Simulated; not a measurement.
Species: Pm II. Configuration: [Xe] 4f5 6s0.5 6p0.5 (fractional occupations, a model configuration).

Method: scalar-relativistic Kohn-Sham, SCAN, spin-unpolarised, spherical densities, finite nucleus; meta-GGA in the generalised Kohn-Sham scheme; Fermi nuclear charge, rms radius 4.962 fm; computed with a radial shooting solver on a logarithmic mesh with Libxc functionals.

Energy parts (eV):
| part | energy |
|---|---|
| total | -272693.93 |
| kinetic | 290840.70 |
| electron-nucleus | -662600.62 |
| Hartree | 105311.65 |
| exchange-correlation | -6245.66 |

Orbitals (lengths in bohr, moments of r in powers of bohr; <r^-3> diverges for s and p1/2; r(90%) holds 90 % of the orbital's charge):
orbital  occ.  eigenvalue (eV)  <r^-3>      <r^2>  r(90%)      <r>
1s          2        -45094.72       -  0.0007319  0.0419  0.02318
2s          2        -7358.609       -    0.01155   0.153  0.09890
2p          6        -6568.108    9580   0.009262   0.142  0.08710
3s          2        -1618.878       -    0.07726   0.381   0.2600
3p          6        -1368.762    1971    0.07745   0.387   0.2585
3d         10        -1026.528   267.4    0.06570   0.369   0.2363
4s          2        -330.7829       -     0.3965   0.851   0.5929
4p          6        -248.2730   427.3     0.4481   0.913   0.6278
4d         10        -131.5583   48.20     0.5511    1.04   0.6890
5s          2         -49.7988       -      2.337    2.08    1.442
5p          6         -30.0325   56.97      3.211    2.46    1.682
6s        0.5          -8.4789       -      18.55    5.90    4.065
4f          5          -8.4284   5.499      1.526    1.86    1.050
6p        0.5          -5.5146   4.838      28.51    7.27    5.054

The highest occupied level is 6p at -5.515 eV. The density falls to 0.001 e/bohr^3 at r = 4.64 bohr.

The run behind this took 0.19 s on one thread (processor not recorded).
